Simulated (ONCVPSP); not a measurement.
## PBE ONCV dataset for promethium, scalar-relativistic all-electron reference.

The input file (ONCVPSP 4.0.1):

```
# ATOM AND REFERENCE CONFIGURATION
# atsym  z   nc   nv     iexc    psfile
  Pm 61.00   10    4        4      upf
#
#   n    l    f
    1    0    2.00
    2    0    2.00
    2    1    6.00
    3    0    2.00
    3    1    6.00
    3    2   10.00
    4    0    2.00
    4    1    6.00
    4    2   10.00
    4    3    4.00
    5    0    2.00
    5    1    6.00
    5    2    2.00
    6    0    1.00
#
# PSEUDOPOTENTIAL AND OPTIMIZATION
# lmax
    2
#
#   l,   rc,      ep,       ncon, nbas, qcut
    0    2.10    0.00    4    7    4.40
    1    2.20    0.00    4    7    5.30
    2    3.40    0.00    4    8    3.80
#
# LOCAL POTENTIAL
# lloc, lpopt,  rc(5),   dvloc0
    4    5    1.50    0.00
#
# VANDERBILT-KLEINMAN-BYLANDER PROJECTORs
# l, nproj, debl
    0    2    3.20
    1    1    0.70
    2    1    3.10
#
# MODEL CORE CHARGE
# icmod, fcfact, rcfact
    1    0.20    0.00
#
# LOG DERIVATIVE ANALYSIS
# epsh1, epsh2, depsh
   -3.00    5.00    0.02
#
# OUTPUT GRID
# rlmax, drl
    6.00    0.01
#
# TEST CONFIGURATIONS
# ncnf
    4
# nvcnf
#   n    l    f
    4
    5    0    2.00
    5    1    6.00
    5    2    1.00
    6    0    2.00
#
    4
    5    0    2.00
    5    1    6.00
    5    2    1.00
    6    0    1.00
#
    4
    5    0    2.00
    5    1    6.00
    5    2    1.00
    6    0    0.00
#
    4
    5    0    2.00
    5    1    6.00
    5    2    2.00
    6    0    0.00
#
```

Command:

```bash
oncvpsp.x < Pm.dat > Pm.out
```

Resulting log (shortened: citation, most of the input echo, consistency checks and plot data are left out):

```
ONCVPSP  (Optimized Norm-Conservinng Vanderbilt PSeudopotential)
scalar-relativistic version 4.0.1

#   n    l    f        energy (Ha)
    1    0    2.00    -1.6547885E+03
    2    0    2.00    -2.6920407E+02
    2    1    6.00    -2.4040974E+02
    3    0    2.00    -5.8882545E+01
    3    1    6.00    -4.9842904E+01
    3    2   10.00    -3.7456745E+01
    4    0    2.00    -1.1865479E+01
    4    1    6.00    -8.8936942E+00
    4    2   10.00    -4.6952447E+00
    4    3    4.00    -2.1841210E-01
    5    0    2.00    -1.6044893E+00
    5    1    6.00    -8.7851967E-01
    5    2    2.00    -7.1333938E-02
    6    0    1.00    -1.2557512E-01

Reference configufation results
  iterations    29
  all-electron total energy (Ha)   -1.00204287D+04

Begin loop to  construct optimized pseudo wave functions
and semi-local pseudopoentials for all angular momenta

Calculating optimized projector #   1

 for l=   0

    Fraction of norm inside rc  0.915144
    Optimizing pswf for qcut=   4.40 a_B^-1,  ecut=   9.70 Ha
    Residual kinetic energy error=  6.80D-04 Ha

    Energy error per electron        Cutoff
         Ha          eV             Ha
         0.01000     0.27211        6.55
         0.00100     0.02721        9.35
         0.00010     0.00272       25.11
         0.00001     0.00027       31.37

Calculating optimized projector #   2

 for l=   0

    Fraction of norm inside rc  0.044151
    Optimizing pswf for qcut=   4.40 a_B^-1,  ecut=   9.70 Ha
    Residual kinetic energy error=  3.02D-04 Ha

    Energy error per electron        Cutoff
         Ha          eV             Ha
         0.01000     0.27211        2.92
         0.00100     0.02721        8.26
         0.00010     0.00272       14.18
         0.00001     0.00027       31.16

Calculating optimized projector #   1

 for l=   1

    Fraction of norm inside rc  0.837032
    Optimizing pswf for qcut=   5.30 a_B^-1,  ecut=  14.04 Ha
    Residual kinetic energy error=  2.60D-05 Ha

    Energy error per electron        Cutoff
         Ha          eV             Ha
         0.01000     0.27211        4.45
         0.00100     0.02721        9.04
         0.00010     0.00272       12.45
         0.00001     0.00027       24.12

Calculating optimized projector #   1

 for l=   2

    Fraction of norm inside rc  0.665176
    Optimizing pswf for qcut=   3.81 a_B^-1,  ecut=   7.24 Ha
    Residual kinetic energy error=  1.80D-05 Ha

    Energy error per electron        Cutoff
         Ha          eV             Ha
         0.01000     0.27211        4.12
         0.00100     0.02721        5.41
         0.00010     0.00272        6.70
         0.00001     0.00027        8.84

Construct Vanderbilt / Kleinmman-Bylander projectors

B matrix Hermiticity error, ll=   0
   1   2    1.0716E-04

  Orthonormal projector coefficients  8.0648E+00  1.4559E+00

Model core correction analysis
  based on d2Exc/dn_idn_j

d2excae - all-electron derivatives

   -2.596191D-02   -2.245253D-02   -7.607267D-03   -1.418260D-03
   -2.245511D-02   -2.239127D-02   -1.068131D-02   -2.060956D-03
   -7.671999D-03   -1.091751D-02   -1.192016D-02   -5.142393D-03
   -1.527870D-03   -2.502769D-03   -6.208562D-03   -4.665600D-03

d2excps - pseudofunction derivatives with no core correction

   -3.808428D-02   -2.847362D-02   -8.143957D-03   -2.440945D-03
   -2.847738D-02   -2.653798D-02   -1.140682D-02   -2.559309D-03
   -8.213470D-03   -1.166044D-02   -1.308870D-02   -5.413757D-03
   -2.559230D-03   -3.033888D-03   -6.559393D-03   -4.879531D-03

rms 2nd derivative error    3.893712E-03

Polynomial model core charge

d2excps - pseudofunction derivatives with core correction

   -2.411507D-02   -2.120118D-02   -7.228490D-03   -1.383007D-03
   -2.120369D-02   -2.166235D-02   -1.055885D-02   -2.038982D-03
   -7.293159D-03   -1.079501D-02   -1.249883D-02   -5.184623D-03
   -1.492590D-03   -2.480821D-03   -6.250874D-03   -4.619889D-03

rms 2nd derivative error    6.952993E-04

Pseudoatom total energy  -35.152524

Diagnostic tests using Vanderbilt-Kleinman-Bylander pseudopotentials
  1 or more projectors used as specified by nproj input data

   l    rcore       rmatch      e in        delta e   norm test  slope test

   0   2.1020161   2.1658378  -1.6044893   0.0000000   1.0001135   1.0001118
   0   2.1020161   2.1658378  -0.1255751   0.0000016   1.0000302   1.0000262

   1   2.2050573   2.2720076  -0.8785197  -0.0000017   0.9999971   1.0000033

   2   3.4124985   3.5161093  -0.0713339  -0.0000001   1.0000000   1.0000002

 Testing for bound ghosts
   n   l    E NL Schr. Eq   E Basis Diag.   E Cutoff

   1   0       -1.604489       -1.604487     43.00
   2   0       -0.125574       -0.077679     43.00

   2   1       -0.878521       -0.878509     31.97

   3   2       -0.071334       -0.070635     22.16

 Testing for highly-localized positive-energy ghosts
       l    <radius>/rc     E Basis Diag.   E Cutoff

       0        0.389224        2.344306     43.00  WARNING - GHOST(+)

Test configuration 0

   n   l     f        eae           eps        diff
   1   0  2.0000-1654.78852062
   2   0  2.0000 -269.20407269
   2   1  6.0000 -240.40973857
   3   0  2.0000  -58.88254517
   3   1  6.0000  -49.84290380
   3   2 10.0000  -37.45674456
   4   0  2.0000  -11.86547917
   4   1  6.0000   -8.89369419
   4   2 10.0000   -4.69524469
   4   3  4.0000   -0.21841210
   5   0  2.0000   -1.60448928   -1.60448925    2.97D-08
   5   1  6.0000   -0.87851967   -0.87852142   -1.75D-06
   5   2  2.0000   -0.07133394   -0.07133408   -1.43D-07
   6   0  1.0000   -0.12557512   -0.12557354    1.58D-06

    Total energies and differences
      AE_ref= -1.00204287D+04  AE_tst= -1.00204287D+04  dif=  0.00D+00
      PS_ref= -3.51525240D+01  PS_tst= -3.51525240D+01  dif=  7.82D-14
      PSP excitation error= -7.82D-14

Test configuration 1

   n   l     f        eae           eps        diff
   1   0  2.0000-1654.84290439
   2   0  2.0000 -269.26110382
   2   1  6.0000 -240.46668666
   3   0  2.0000  -58.93836548
   3   1  6.0000  -49.89873418
   3   2 10.0000  -37.51286866
   4   0  2.0000  -11.92151568
   4   1  6.0000   -8.94992799
   4   2 10.0000   -4.75195938
   4   3  4.0000   -0.27485249
   5   0  2.0000   -1.66153820   -1.66049710    1.04D-03
   5   1  6.0000   -0.93142581   -0.93151719   -9.14D-05
   5   2  1.0000   -0.10424998   -0.10429734   -4.74D-05
   6   0  2.0000   -0.14448469   -0.14459426   -1.10D-04

    Total energies and differences
      AE_ref= -1.00204287D+04  AE_tst= -1.00204763D+04  dif= -4.76D-02
      PS_ref= -3.51525240D+01  PS_tst= -3.52002085D+01  dif= -4.77D-02
      PSP excitation error=  8.33D-05

Test configuration 2

   n   l     f        eae           eps        diff
   1   0  2.0000-1655.06996378
   2   0  2.0000 -269.48710642
   2   1  6.0000 -240.69275346
   3   0  2.0000  -59.16407012
   3   1  6.0000  -50.12444639
   3   2 10.0000  -37.73857215
   4   0  2.0000  -12.14724724
   4   1  6.0000   -9.17566233
   4   2 10.0000   -4.97764671
   4   3  4.0000   -0.50024668
   5   0  2.0000   -1.88709025   -1.88810367   -1.01D-03
   5   1  6.0000   -1.15658003   -1.15800487   -1.42D-03
   5   2  1.0000   -0.31410398   -0.31461233   -5.08D-04
   6   0  1.0000   -0.32670837   -0.32718878   -4.80D-04

    Total energies and differences
      AE_ref= -1.00204287D+04  AE_tst= -1.00202425D+04  dif=  1.86D-01
      PS_ref= -3.51525240D+01  PS_tst= -3.49661880D+01  dif=  1.86D-01
      PSP excitation error= -2.27D-04

Test configuration 3

   n   l     f        eae           eps        diff
   1   0  2.0000-1655.33676652
   2   0  2.0000 -269.75235220
   2   1  6.0000 -240.95810323
   3   0  2.0000  -59.42854944
   3   1  6.0000  -50.38894091
   3   2 10.0000  -38.00310160
   4   0  2.0000  -12.41171002
   4   1  6.0000   -9.44014395
   4   2 10.0000   -5.24208500
   4   3  4.0000   -0.76388669
   5   0  2.0000   -2.15055519   -2.15524537   -4.69D-03
   5   1  6.0000   -1.41811036   -1.42207697   -3.97D-03
   5   2  1.0000   -0.55495150   -0.55639951   -1.45D-03

    Total energies and differences
      AE_ref= -1.00204287D+04  AE_tst= -1.00198161D+04  dif=  6.13D-01
      PS_ref= -3.51525240D+01  PS_tst= -3.45387617D+01  dif=  6.14D-01
      PSP excitation error= -1.24D-03

Test configuration 4

   n   l     f        eae           eps        diff
   1   0  2.0000-1654.99577834
   2   0  2.0000 -269.40977795
   2   1  6.0000 -240.61551690
   3   0  2.0000  -59.08833925
   3   1  6.0000  -50.04870190
   3   2 10.0000  -37.66245549
   4   0  2.0000  -12.07142006
   4   1  6.0000   -9.09961460
   4   2 10.0000   -4.90105643
   4   3  4.0000   -0.42420114
   5   0  2.0000   -1.81080862   -1.81308938   -2.28D-03
   5   1  6.0000   -1.08546867   -1.08680871   -1.34D-03
   5   2  2.0000   -0.26422031   -0.26473151   -5.11D-04

    Total energies and differences
      AE_ref= -1.00204287D+04  AE_tst= -1.00202209D+04  dif=  2.08D-01
      PS_ref= -3.51525240D+01  PS_tst= -3.49445646D+01  dif=  2.08D-01
      PSP excitation error= -1.61D-04
```

The run took about 5 s on one core of a shared server CPU.
